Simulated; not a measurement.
`FCOB[SiH3]` + CH₄ → `CB[SiH3]` + `OCF` at 700 K and 1 bar (formal exchange of groups at a B–O bond).

Computed with an electronic-structure code on PBE0-D4/def2-TZVP structures; ΔE is electronic, products minus reactants. CCSD(T)/CBS adds triple-zeta CCSD(T) − MP2 to the extrapolated MP2 energy (def2 sets, frozen cores). This one scheme is used for every species. One conformer a species, not always the lowest.

```csv
species,CCSD(T)/CBS energy (Eh),H − E (kJ/mol),S (J/(mol·K))
`FCOB[SiH3]`,-530.50561,271.8,471.7
CH₄,-40.46206,145.9,224.0
`CB[SiH3]`,-356.10570,258.6,419.3
`OCF`,-214.81254,157.9,312.7
```

H − E and S are ideal-gas, rigid-rotor, harmonic terms from PBE0-D4/def2-TZVP, for one conformer and one mirror image of each species. 1 Eh = 2625.50 kJ/mol, R = 8.31446 J/(mol·K).

Q: By hand: ΔE, ΔH, ΔS and ΔG.

A: ΔE = (-356.10570) + (-214.81254) − (-530.50561) − (-40.46206) = 0.04943 Eh = 129.8 kJ/mol. Δ(H − E) = 258.6 + 157.9 − 271.8 − 145.9 = -1.2, so ΔH = 128.6 kJ/mol. ΔS = 419.3 + 312.7 − 471.7 − 224.0 = 36.3 J/(mol·K). ΔG = 128.6 − 700 × (36.3)/1000 = 103.2 kJ/mol.

Q: By hand: the equilibrium constant, and the temperature at which ΔG would vanish if ΔH and ΔS stayed fixed.

A: log₁₀ K = −ΔG/(RT ln 10) = -7.7. ΔG = 0 at ΔH/ΔS = 3543 K, far beyond where these terms or the molecules hold.

ΔH outweighs TΔS. A doubt of 5 kJ/mol in ΔE shifts log₁₀ K by 0.4 here. Other conformers and mirror images would add mixing entropy, several J/(mol·K) or more a flexible species. Modes under 60 cm⁻¹, often nearly free rotors, make the harmonic entropy too high. These are equilibria of isolated gas molecules and say nothing of rates. Largest T1 diagnostic: 0.014 (customary marks: 0.02 for closed shells, 0.045 for open ones).

Wall times of runs on species here (5 to 11 atoms): PBE0-D4/def2-TZVP relaxation (4 runs), 0.85 to 61 s each; PBE0-D4/def2-TZVP vibrational analysis (4 runs), 1.7 s to 2.7 min each. They ran on 2 to 4 threads of virtual AMD Turin (where recorded). Some hosts were shared, and the program was a development build.
